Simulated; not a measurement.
Values are calculated unless marked as measured or tabulated.
Pu74+, configuration [Ar] 3d2 (the NIST ground configuration). Code: a radial shooting solver on a logarithmic mesh with Libxc functionals. Model: non-relativistic Kohn-Sham, LB94 model potential, spin-polarised, spherical densities, point nucleus; open shells are filled with parallel spins first (spin-orbit coupling, left out, can overturn this in heavy ions); relativity is left out, which matters for an element this heavy.

Radial electron density D(r) = 4 pi r^2 rho(r):

r (bohr),D(r) (e/bohr),spin D(r)
0.001142,7.910,0.0000314
0.001417,11.57,0.0000461
0.001759,16.71,0.0000667
0.0022,24.08,0.0000968
0.002731,33.58,0.000137
0.003389,45.72,0.000193
0.004207,60.46,0.000275
0.005221,77.12,0.000416
0.006531,94.76,0.000738
0.008106,109.6,0.00158
0.01006,119.2,0.00404
0.01249,121.7,0.0114
0.0155,117.8,0.0331
0.01923,112.6,0.0944
0.02406,114.3,0.267
0.02986,127.9,0.686
0.03706,147.8,1.63
0.046,157.1,3.53
0.05709,140.6,6.77
0.07085,105.0,11.2
0.08864,78.64,15.7
0.11,80.21,17.4
0.1365,85.80,14.6
0.1695,66.75,8.81
0.2103,32.14,3.50
0.261,8.663,0.827
0.3266,1.067,0.0941
0.4053,0.06006,0.00513
0.503,0.001204,0.000104

D(r) has 3 maxima, at r = 0.0120, 0.0453, 0.132 bohr, and minima at 0.0208, 0.0960 bohr, inside which lie 1.94, 10.89 electrons.

Time and hardware: the calculation behind this took 0.19 s on one thread (processor not recorded).
